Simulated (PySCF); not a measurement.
C₂H₂N₃, doublet, at the geometry optimised at the base level. Base run: PySCF with PBE0/STO-3G, frequencies.

PySCF was given this input:
```python
from pyscf import gto, scf, dft
from pyscf.hessian import thermo

mol = gto.M(
    atom='''
C     1.17343127   -0.08712278   -0.13097633
N     0.40514335   -1.21418940   -0.13313848
N    -0.86963781   -0.59044925    0.04843412
C    -0.73904921    0.78827655    0.13694482
N     0.56862577    1.16259004    0.02598496
H    -1.73812183   -1.16918603    0.09761544
H    -1.59708974    1.45660371    0.27760936
''',
    basis='sto-3g',
    spin=1,
    verbose=3,
)

mf = dft.UKS(mol)
mf.xc = 'pbe0'
mf.kernel()
hess = mf.Hessian().kernel()
freq = thermo.harmonic_analysis(mf.mol, hess)
print('frequencies / cm-1', freq['freq_wavenumber'].round(1))
th = thermo.thermo(mf, freq['freq_au'], 298.15, 101325)
thermo.dump_thermo(mf.mol, th)
```

Variants of this job, named by their change:

```
change                                             lowest frequency (cm⁻¹, imaginary negative)  highest frequency (cm⁻¹)  ZPE (kcal/mol)  G - E (kcal/mol)  S (cal/mol/K)  symmetry number
-------------------------------------------------  -------------------------------------------  ------------------------  --------------  ----------------  -------------  ---------------
base                                                                                       453                      3791           29.80             12.94           66.2                1
rotations projected out = off                                                              -25                      3791           29.88             10.57           78.1                1
temperature (K) = 1000                                                                     453                      3791           29.80            -43.67           93.1                1
basis, same geometry = cc-pVDZ                                                             637                      3309           27.80             10.99           65.8                1
geometry = optimised, then displaced by 0.05 Å                                             447                      3752           30.35             13.52           66.0                1
geometry = the start, not optimised at this level                                         -337                      4188           31.25             14.51           65.4                1
grids.level = 1                                                                            465                      3791           29.90             13.05           66.1                1
pressure (Pa) = 1000                                                                       453                      3791           29.80             10.20           75.4                1
temperature (K) = 400                                                                      453                      3791           29.80              5.96           70.8                1
```

Harmonic values, unscaled, for an ideal gas; the base geometry was optimised at the base level, and rows that don't name a geometry use it.

Open shells are given as the SCF converged; they aren't shown to be the lowest states, and a large step between rows can be another state.
